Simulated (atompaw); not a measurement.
**Scattering properties, PAW (atompaw) potential for O (Z = 8)**

oxygen (O), PAW, made with atompaw 4.2.0.5 (PBE, scalar-relativistic). Core [He], reference 2s2 2p4. Waves: 2s (bound): rc 0.95 bohr; 2s channel at -0.3 Ry: rc 1.15 bohr; 2p (bound): rc 1.15 bohr; 2p channel at 3.8 Ry: rc 1.15 bohr; 3d channel at 0.15 Ry: rc 1.15 bohr; 3d channel at 0.7 Ry: rc 1.15 bohr. Local part: vpsmatchnc scheme with l = 3 at 0.5 Ry, radius 1.00 bohr. Core correction: smooth core density matched at 0.90 bohr. Augmentation charge: sinc compensation charge, radius 1.05 bohr; PAW radius 1.15 bohr; waves and projectors: custom polynom2 7 10 vanderbiltortho.

The phase is arctan(r·u′/u) with u = r·R(r), unwrapped; energies in Ry, scanned from -4 to 5 Ry. A pole is an energy at which the radial function vanishes at the test radius. The pseudo phase is shifted by a multiple of π to meet the all-electron one at the reference energy, and phase errors are pseudo minus all-electron; the curves can meet again beyond the range given. Levels narrower than the energy grid can be missing from the lists of poles.

```tsv
channel	radius (bohr)	reference energy (Ry)	poles, all-electron	poles, pseudo	unbroken range about the reference energy with phases within 0.05 rad	phase error 1 Ry above the reference energy (rad)
s	1.15	-1.76	3.54	3.53	the whole range	+0.000
p	1.15	-0.66	3.25	3.25	the whole range	-0.000
d	1.15	0.15	none	none	the whole range	-0.000
```

Phases in the s channel:

```tsv
E (Ry)	all-electron	pseudo
-4.00	0.668	0.668
-3.52	0.490	0.490
-3.04	0.244	0.244
-2.56	-0.068	-0.068
-2.08	-0.405	-0.405
-1.60	-0.700	-0.700
-1.12	-0.925	-0.925
-0.64	-1.088	-1.088
-0.16	-1.206	-1.206
0.32	-1.294	-1.294
0.80	-1.361	-1.361
1.28	-1.415	-1.415
1.76	-1.458	-1.458
2.24	-1.495	-1.495
2.72	-1.526	-1.526
3.20	-1.553	-1.554
3.68	-1.578	-1.578
4.16	-1.599	-1.600
4.64	-1.620	-1.621
```

Timing: the atompaw run behind this took 2 s on one thread (processor not recorded).
